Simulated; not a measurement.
Reactions of `OBCS[SiH3]`.

Program: an electronic-structure code. Geometries: PBE0-D4/def2-TZVP. ΔE: electronic, gas phase. CCSD(T)/CBS is the MP2 limit (def2-TZVPP, def2-QZVPP) plus CCSD(T) − MP2 in def2-TZVPP, frozen cores. This one scheme is used for every species. DFT in def2-TZVPP. B3LYP here is the variant with VWN-RPA as its local correlation; programs differ in this. One conformer a species, not always the lowest. Close contacts that the SMILES don't draw, and that count in the energies: S···Al 2.50 Å in `[AlH2][O]CS[SiH3]`.

```
                                                         reaction  CCSD(T)/CBS(def2) (kJ/mol)
  `OBCS[SiH3]` + `O[SiH2][SiH3]` → `OBO[SiH2][SiH3]` + `CS[SiH3]`                           ?
                    `OBCS[SiH3]` + `OCCO` → `OBCCO` + `OCS[SiH3]`                           ?
    `OBCS[SiH3]` + `NC(F)[SiH3]` → `NC(F)([SiH3])BO` + `CS[SiH3]`                          13
         `OBCS[SiH3]` + `[OH][AlH2]` → `[AlH2][O]CS[SiH3]` + `BO`                          74
`OBCS[SiH3]` + `[SiH3]N[SiH3]` → `OBN([SiH3])[SiH3]` + `CS[SiH3]`                        -107
                    `OBCS[SiH3]` + `BC=C` → `BBO` + `C=CCS[SiH3]`                          81
```

(1) Fill in the missing values. (Estimate.)

Largest T1 diagnostic: 0.014, for `BO`.

Answers

(1) Computed: `OBCS[SiH3]` + `O[SiH2][SiH3]` → `OBO[SiH2][SiH3]` + `CS[SiH3]`: -134.8 kJ/mol; `OBCS[SiH3]` + `OCCO` → `OBCCO` + `OCS[SiH3]`: +9.2 kJ/mol.

Wall-clock times of runs on species here (5 to 13 atoms): PBE0-D4/def2-TZVPP single point (17 runs), 0.65 to 4.9 s each on 2 to 4 threads, plus one NVIDIA H100 GPU for one of the runs; PBE0-D4/def2-TZVP vibrational analysis (12 runs), 13 s to 5.4 min each on 2 to 4 threads. They ran on various AMD EPYC, Arm Neoverse and Intel Xeon processors (where recorded). Some hosts and some GPUs were shared with other jobs. The program was a development build.
